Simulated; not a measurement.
Hf IV, configuration [Kr] 4d10 4f14 5s2 5p4 5d1 6s2 (not the ground configuration).

All-electron calculation, Dirac Kohn-Sham, PBE, spin-unpolarised, spherical densities, finite nucleus; open shells fill j = l - 1/2 first; Fermi nuclear charge, rms radius 5.347 fm. Program: a radial shooting solver on a logarithmic mesh with Libxc functionals.

Energy parts (hartree):
| part | energy |
|---|---|
| total | -15091.2836 |
| kinetic | 16875.2835 |
| electron-nucleus | -37480.9851 |
| Hartree | 5822.7115 |
| exchange-correlation | -308.2935 |

Orbitals (lengths in bohr, moments of r in powers of bohr; r(max) is where P^2 peaks; r(90%) holds 90 % of the orbital's charge):
| orbital | occ. | eigenvalue (hartree) | r(max) | r(90%) |
|---|---|---|---|---|
| 1s1/2 | 2 | -2396.766 | 0.01190 | 0.0345 |
| 2s1/2 | 2 | -410.8728 | 0.06826 | 0.125 |
| 2p1/2 | 2 | -392.5583 | 0.05091 | 0.110 |
| 2p3/2 | 4 | -348.7574 | 0.05754 | 0.120 |
| 3s1/2 | 2 | -94.73160 | 0.1924 | 0.306 |
| 3p1/2 | 2 | -86.59422 | 0.1804 | 0.298 |
| 3p3/2 | 4 | -77.20684 | 0.1940 | 0.318 |
| 3d3/2 | 4 | -63.40742 | 0.1524 | 0.290 |
| 3d5/2 | 6 | -61.35964 | 0.1562 | 0.296 |
| 4s1/2 | 2 | -20.24923 | 0.4379 | 0.673 |
| 4p1/2 | 2 | -16.91244 | 0.4384 | 0.691 |
| 4p3/2 | 4 | -14.76694 | 0.4674 | 0.739 |
| 4d3/2 | 4 | -9.27695 | 0.4661 | 0.794 |
| 4d5/2 | 6 | -8.88412 | 0.4754 | 0.812 |
| 5s1/2 | 2 | -3.86254 | 1.009 | 1.60 |
| 5p1/2 | 2 | -2.88536 | 1.084 | 1.77 |
| 5p3/2 | 2 | -2.57077 | 1.163 | 1.90 |
| 4f5/2 | 6 | -2.10390 | 0.4521 | 1.10 |
| 4f7/2 | 8 | -2.03884 | 0.4573 | 1.12 |
| 5d3/2 | 1 | -1.27480 | 1.459 | 2.63 |
| 5d5/2 | 0 | -1.24195 | 1.493 | 2.68 |
| 6s1/2 | 2 | -1.10261 | 2.413 | 3.70 |
| 6p1/2 | 0 | -0.86161 | 2.740 | 4.24 |
| 6p3/2 | 0 | -0.80686 | 2.906 | 4.47 |
| 7s1/2 | 0 | -0.48490 | 4.945 | 7.01 |

The highest occupied level is 6s1/2 at -30.003 eV. The configuration is held as typed, so some empty levels lie below it. The electron density at the nucleus is 1.209e+06 e/bohr^3. The density falls to 0.001 e/bohr^3 at r = 4.05 bohr. Summed over all electrons, <r^2> = 42.88 bohr^2, which gives a Langevin (diamagnetic) susceptibility term of -34 x 10^-6 cm^3/mol.

Timing: the calculation behind this took 0.25 s (wall time) on one thread (processor not recorded).
